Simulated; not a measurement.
# Nudged elastic band run: Si37H16F4

Input file:

```yaml
crystal:
  lattice:
    - [11.518769, 0.0, 0.0]
    - [5.759385, 9.975547, 0.0]
    - [0.0, 0.0, 19.868765]
  atoms:
    - { symbol: H, position: [0.1111111, 0.1111111, 0.0503303] }
    - { symbol: H, position: [0.4444444, 0.1111111, 0.0503303] }
    - { symbol: H, position: [0.7777778, 0.1111111, 0.0503303] }
    - { symbol: H, position: [0.1111111, 0.4444444, 0.0503303] }
    - { symbol: H, position: [0.4444444, 0.4444444, 0.0503303] }
    - { symbol: H, position: [0.7777778, 0.4444444, 0.0503303] }
    - { symbol: H, position: [0.1111111, 0.7777778, 0.0503303] }
    - { symbol: H, position: [0.4444444, 0.7777778, 0.0503303] }
    - { symbol: H, position: [0.7777778, 0.7777778, 0.0503303] }
    - { symbol: Si, position: [0.1111111, 0.1111111, 0.1258256] }
    - { symbol: Si, position: [0.4444444, 0.1111111, 0.1258256] }
    - { symbol: Si, position: [0.7777778, 0.1111111, 0.1258256] }
    - { symbol: Si, position: [0.1111111, 0.4444444, 0.1258256] }
    - { symbol: Si, position: [0.4444444, 0.4444444, 0.1258256] }
    - { symbol: Si, position: [0.7777778, 0.4444444, 0.1258256] }
    - { symbol: Si, position: [0.1111111, 0.7777778, 0.1258256] }
    - { symbol: Si, position: [0.4444444, 0.7777778, 0.1258256] }
    - { symbol: Si, position: [0.7777778, 0.7777778, 0.1258256] }
    - { symbol: Si, position: [-0.11146728, 0.221254, 0.16586135] }
    - { symbol: Si, position: [0.22056772, 0.22363245, 0.1600405] }
    - { symbol: Si, position: [0.55513064, 0.22165844, 0.16368575] }
    - { symbol: Si, position: [-0.11180488, 0.55546998, 0.16415737] }
    - { symbol: Si, position: [0.22222181, 0.55506924, 0.1642929] }
    - { symbol: Si, position: [0.55484256, 0.55544016, 0.16376993] }
    - { symbol: Si, position: [-0.11142152, 0.88931444, 0.16593529] }
    - { symbol: Si, position: [0.22791973, 0.8948961, 0.17275467] }
    - { symbol: Si, position: [0.55716968, 0.88690203, 0.16036135] }
    - { symbol: Si, position: [-0.11522724, 0.20831302, 0.28473048] }
    - { symbol: Si, position: [0.21050029, 0.21111054, 0.27533351] }
    - { symbol: Si, position: [0.54873227, 0.21575468, 0.28157285] }
    - { symbol: Si, position: [-0.11575382, 0.54878125, 0.28228797] }
    - { symbol: Si, position: [0.2153638, 0.54209429, 0.28235084] }
    - { symbol: Si, position: [0.54881097, 0.54942893, 0.28204363] }
    - { symbol: Si, position: [-0.12261603, 0.8860199, 0.28448659] }
    - { symbol: Si, position: [0.18893355, 0.8773993, 0.30024099] }
    - { symbol: Si, position: [0.54591613, 0.87754105, 0.27617239] }
    - { symbol: Si, position: [-0.02631784, -0.00098039, 0.3415315] }
    - { symbol: Si, position: [0.31199223, -0.02343927, 0.27678815] }
    - { symbol: Si, position: [0.65144682, -0.00660191, 0.31854372] }
    - { symbol: Si, position: [-0.00690052, 0.32472643, 0.31939315] }
    - { symbol: Si, position: [0.32643193, 0.31618258, 0.31834075] }
    - { symbol: Si, position: [0.660364, 0.32691823, 0.32011628] }
    - { symbol: Si, position: [-0.00726429, 0.66156339, 0.3207898] }
    - { symbol: Si, position: [0.32810361, 0.64890943, 0.32416371] }
    - { symbol: Si, position: [0.66063322, 0.65985859, 0.3194188] }
    - { symbol: H, position: [0.64809053, -0.00622393, 0.39417561] }
    - { symbol: H, position: [0.00631438, 0.32444037, 0.39466232] }
    - { symbol: H, position: [0.32463347, 0.31648304, 0.39396887] }
    - { symbol: H, position: [0.65738843, 0.33038229, 0.39579226] }
    - { symbol: H, position: [-0.00297045, 0.65970003, 0.39643734] }
    - { symbol: H, position: [0.336267, 0.63735644, 0.39958875] }
    - { symbol: H, position: [0.65812852, 0.66929915, 0.39488437] }
    - { symbol: Si, position: [0.16755811, 0.68249225, 0.56555859] }
    - { symbol: F, position: [0.02764477, 0.79647266, 0.53897236] }
    - { symbol: F, position: [0.21419936, 0.55061452, 0.52313519] }
    - { symbol: F, position: [0.27488578, 0.72869043, 0.5587574] }
    - { symbol: F, position: [0.15425164, 0.65276603, 0.64182844] }
basis:
  ecutwfc: 420.0
kpoints:
  mp_grid: { grid: [1, 1, 1] }
hamiltonian:
  xc: pbe
  pseudopotentials: { kind: paw, paw: { folder: soft_1 } }
scf:
  occupations: { method: gaussian, width: 0.05 }
  lower_state_search: "off"
neb:
  images: 5
  f_tol: 0.05
  initial_path: idpp
  max_iterations: 70
  optimiser: lbfgs
  spring: { min: 2.0, max: 10.0 }
  constraints:
    - { sites: [0, 1, 2, 3, 4, 5, 6, 7, 8, 9, 10, 11, 12, 13, 14, 15, 16, 17] }
  final_atoms:
    - { symbol: H, position: [0.11111111, 0.11111111, 0.05033025] }
    - { symbol: H, position: [0.44444446, 0.11111111, 0.05033025] }
    - { symbol: H, position: [0.77777781, 0.11111111, 0.05033025] }
    - { symbol: H, position: [0.11111111, 0.44444444, 0.05033025] }
    - { symbol: H, position: [0.44444445, 0.44444444, 0.05033025] }
    - { symbol: H, position: [0.7777778, 0.44444444, 0.05033025] }
    - { symbol: H, position: [0.1111111, 0.77777778, 0.05033025] }
    - { symbol: H, position: [0.44444445, 0.77777778, 0.05033025] }
    - { symbol: H, position: [0.77777779, 0.77777778, 0.05033025] }
    - { symbol: Si, position: [0.11111111, 0.11111111, 0.12582564] }
    - { symbol: Si, position: [0.44444446, 0.11111111, 0.12582564] }
    - { symbol: Si, position: [0.77777781, 0.11111111, 0.12582564] }
    - { symbol: Si, position: [0.11111111, 0.44444444, 0.12582564] }
    - { symbol: Si, position: [0.44444445, 0.44444444, 0.12582564] }
    - { symbol: Si, position: [0.7777778, 0.44444444, 0.12582564] }
    - { symbol: Si, position: [0.1111111, 0.77777778, 0.12582564] }
    - { symbol: Si, position: [0.44444445, 0.77777778, 0.12582564] }
    - { symbol: Si, position: [0.77777779, 0.77777778, 0.12582564] }
    - { symbol: Si, position: [-0.11016602, 0.22257889, 0.16519939] }
    - { symbol: Si, position: [0.2210608, 0.22297102, 0.1619742] }
    - { symbol: Si, position: [0.5554136, 0.22214222, 0.16336954] }
    - { symbol: Si, position: [-0.11058751, 0.55483366, 0.16445389] }
    - { symbol: Si, position: [0.22190804, 0.55569238, 0.16411345] }
    - { symbol: Si, position: [0.55584548, 0.55545586, 0.16398355] }
    - { symbol: Si, position: [-0.11063327, 0.88866299, 0.16412037] }
    - { symbol: Si, position: [0.22164537, 0.88835358, 0.16140235] }
    - { symbol: Si, position: [0.55419842, 0.89006372, 0.16667135] }
    - { symbol: Si, position: [-0.10816374, 0.22048665, 0.2846081] }
    - { symbol: Si, position: [0.22600811, 0.2234488, 0.27736613] }
    - { symbol: Si, position: [0.5561372, 0.22240553, 0.28137621] }
    - { symbol: Si, position: [-0.11060711, 0.55692235, 0.28346432] }
    - { symbol: Si, position: [0.22405723, 0.55515295, 0.28257106] }
    - { symbol: Si, position: [0.55855976, 0.55400852, 0.28236514] }
    - { symbol: Si, position: [-0.1056835, 0.88811096, 0.28290987] }
    - { symbol: Si, position: [0.2282159, 0.88476899, 0.27774051] }
    - { symbol: Si, position: [0.56751766, 0.88565223, 0.28691665] }
    - { symbol: Si, position: [0.0088542, -0.00278744, 0.32086257] }
    - { symbol: Si, position: [0.33860955, 0.00243944, 0.29072299] }
    - { symbol: Si, position: [0.67298061, 0.00255809, 0.32269979] }
    - { symbol: Si, position: [-0.05703081, 0.36433216, 0.34632638] }
    - { symbol: Si, position: [0.3342349, 0.33318871, 0.3204112] }
    - { symbol: Si, position: [0.66646391, 0.33194028, 0.32080283] }
    - { symbol: Si, position: [0.00275138, 0.66609302, 0.32193347] }
    - { symbol: Si, position: [0.3363568, 0.66576392, 0.32033377] }
    - { symbol: Si, position: [0.66800752, 0.66541513, 0.32264785] }
    - { symbol: H, position: [0.6732616, 0.00378136, 0.39821661] }
    - { symbol: H, position: [-0.17059737, 0.41869385, 0.39637536] }
    - { symbol: H, position: [0.33414205, 0.3294616, 0.39581316] }
    - { symbol: H, position: [0.66414377, 0.33138356, 0.3962569] }
    - { symbol: H, position: [0.00184138, 0.66590263, 0.39740886] }
    - { symbol: H, position: [0.33409163, 0.67173708, 0.39581555] }
    - { symbol: H, position: [0.66995532, 0.66455886, 0.39811974] }
    - { symbol: Si, position: [0.01624291, 0.98876545, 0.43847634] }
    - { symbol: F, position: [0.07083986, 0.30704158, 0.39778334] }
    - { symbol: F, position: [0.06926915, 0.83998029, 0.46613636] }
    - { symbol: F, position: [0.11273133, 1.0372148, 0.46975595] }
    - { symbol: F, position: [-0.12906186, 1.08089356, 0.47084168] }
  order_check: true
```

Run as:

```bash
$ dft run input.yaml --threads 4 --pin off --max-ram 10240MiB --backend cpu --events-out ev --progress --plain --runs-dir out
```

Output, in part (warnings, iteration lines):

```
NEB end point (image 0): max|allowed force component| = 2.941e-2 eV/Å (the criterion of neb.relax_end_points is 1.000e-2)
NEB end point (image 6): max|allowed force component| = 1.423e-2 eV/Å (the criterion of neb.relax_end_points is 1.000e-2)
NEB iter   1: max|band force component| = 3.953e0 eV/Å  barrier→ = 6.6945 eV  barrier← = 6.4717 eV  Δτ_max = 0.0646 Å  (231 SCF iters)
NEB iter   2: max|band force component| = 3.411e0 eV/Å  barrier→ = 6.5495 eV  barrier← = 6.3268 eV  Δτ_max = 0.2000 Å  (82 SCF iters)
NEB iter   3: max|band force component| = 2.117e0 eV/Å  barrier→ = 6.3574 eV  barrier← = 6.1346 eV  Δτ_max = 0.2000 Å  (99 SCF iters)
NEB iter   4: max|band force component| = 1.997e0 eV/Å  barrier→ = 6.2795 eV  barrier← = 6.0568 eV  Δτ_max = 0.2000 Å  (100 SCF iters)
NEB iter   5: max|band force component| = 1.946e0 eV/Å  barrier→ = 6.2165 eV  barrier← = 5.9937 eV  Δτ_max = 0.2000 Å  (95 SCF iters)
NEB iter   6: max|band force component| = 1.793e0 eV/Å  barrier→ = 6.1540 eV  barrier← = 5.9313 eV  Δτ_max = 0.2000 Å  (86 SCF iters)
NEB iter   7: max|band force component| = 2.153e0 eV/Å  barrier→ = 6.0874 eV  barrier← = 5.8646 eV  Δτ_max = 0.0406 Å  (94 SCF iters)
NEB iter   8: max|band force component| = 1.197e0 eV/Å  barrier→ = 6.0715 eV  barrier← = 5.8488 eV  Δτ_max = 0.0285 Å  (66 SCF iters)
[... lines left out ...]
NEB iter  54: max|band force component| = 1.523e0 eV/Å  barrier→ = 4.9811 eV  barrier← = 4.7584 eV  CI = image 2  Δτ_max = 0.0257 Å  (85 SCF iters)
```

The calculation hadn't finished when its time ran out. The band didn't meet its force threshold, so its energies are provisional: the largest band force was still 1.52 eV/Å, and over the last iterations the top moved between 4.98 and 5.26 eV. Neighbouring images lie up to 3.7 Å apart, so the band is torn or far too coarse. Limits of this set-up: coarse k mesh, slab without dipole correction, no dispersion correction for a molecule that may bind weakly, a typed lattice constant that wasn't relaxed here.

Final band (atoms are numbered from 1 in the order of the input):

```csv
image,path coordinate (Å),energy (eV),Si29–Si40 (Å),Si53–F54 (Å),Si37–Si53 (Å)
0,0.00,0.00,2.34,1.58,5.47
1,3.69,1.17,2.35,1.63,4.18
2,5.08,4.98,2.35,2.90,3.63
3,6.42,4.53,2.35,4.07,2.96
4,7.93,3.41,2.35,4.99,2.51
5,9.89,1.68,2.47,5.61,2.48
6,13.12,0.22,3.14,4.10,2.34
```

Time of the run: 73 min on 4 threads of Arm Neoverse V1, with other jobs on the host, peak memory 5.8 GiB.
